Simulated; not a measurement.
Harmonic frequencies (cm⁻¹) at PBE0-D4/def2-TZVP from the program: 17, 37, 83, 109, 136, 170, 240, 339, 358, 376, 409, 420, 506, 523, 591, 607, 663, 728, 743, 811, 835, 889, 903, 930, 934, 935, 939, 949, 962, 979, 1208, 2173, 2177, 2191, 2204, 2208, 2211, 2219, 2224, 2225, 2229, 3590.

Each molecule was computed in one conformer, which needn't be the lowest.

(1) Which molecule is it?
A. `CCN[SiH2]Cl`
B. `CN(C)C`
C. `[SiH3][SiH2]N[SiH2][SiH3]`
D. `C=CCN`

Answers

(1) C.

Wall-clock times of runs on species here: PBE0-D4/def2-TZVP vibrational analysis (4 runs), 86 s to 3 min each. They ran on 2 to 4 threads of various AMD EPYC and Intel Xeon processors (where recorded), plus one NVIDIA H100 GPU for one of the runs. Some shared hosts and GPUs; development build.
